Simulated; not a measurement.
A nucleus of charge 94.6 with 92 electrons, configuration [Rn] 5f6. Calculated with a radial shooting solver on a logarithmic mesh with Libxc functionals: Dirac Kohn-Sham, PBEsol, spin-unpolarised, spherical densities, finite nucleus; open shells fill j = l - 1/2 first; Fermi nuclear charge, rms radius 5.8948 fm.

Unscreened Slater integrals over Kohn-Sham orbitals (eV). Large and small components are both included. Empty in this configuration: 5f7/2.

integral,value
"F0(5f5/2,5f5/2)",19.360
"F2(5f5/2,5f5/2)",9.4986
"F4(5f5/2,5f5/2)",6.1519
"F0(5f5/2,6p3/2)",15.454
"F2(5f5/2,6p3/2)",6.8209
"G2(5f5/2,6p3/2)",4.5423
"G4(5f5/2,6p3/2)",3.3397
"F0(5f5/2,6p1/2)",17.029
"G2(5f5/2,6p1/2)",6.0760
"F0(5f5/2,6s1/2)",18.184
"G3(5f5/2,6s1/2)",5.8585
"F0(5f5/2,5f7/2)",19.088
"F2(5f5/2,5f7/2)",9.3497
"F4(5f5/2,5f7/2)",6.0496
"G2(5f5/2,5f7/2)",9.3384
"G4(5f5/2,5f7/2)",6.0437
"G6(5f5/2,5f7/2)",4.4165
"F0(6p3/2,6p3/2)",13.736
"F2(6p3/2,6p3/2)",7.5299
"F0(6p3/2,6p1/2)",14.619
"G2(6p3/2,6p1/2)",7.4957
"F0(6p3/2,6s1/2)",15.195
"G1(6p3/2,6s1/2)",8.9139
"F0(6p3/2,5f7/2)",15.328
"F2(6p3/2,5f7/2)",6.8641
"G2(6p3/2,5f7/2)",4.7036
"G4(6p3/2,5f7/2)",3.4376
"F0(6p1/2,6p1/2)",15.791
"F0(6p1/2,6s1/2)",16.583
"G1(6p1/2,6s1/2)",11.403
"F0(6p1/2,5f7/2)",16.859
"G4(6p1/2,5f7/2)",4.4370
"F0(6s1/2,6s1/2)",17.546
"F0(6s1/2,5f7/2)",17.977
"G3(6s1/2,5f7/2)",5.9091
"F0(5f7/2,5f7/2)",18.827
"F2(5f7/2,5f7/2)",9.2134
"F4(5f7/2,5f7/2)",5.9574
"F6(5f7/2,5f7/2)",4.3515

Time and hardware: the calculation behind this took 0.2 s of wall time on one thread (processor not recorded).
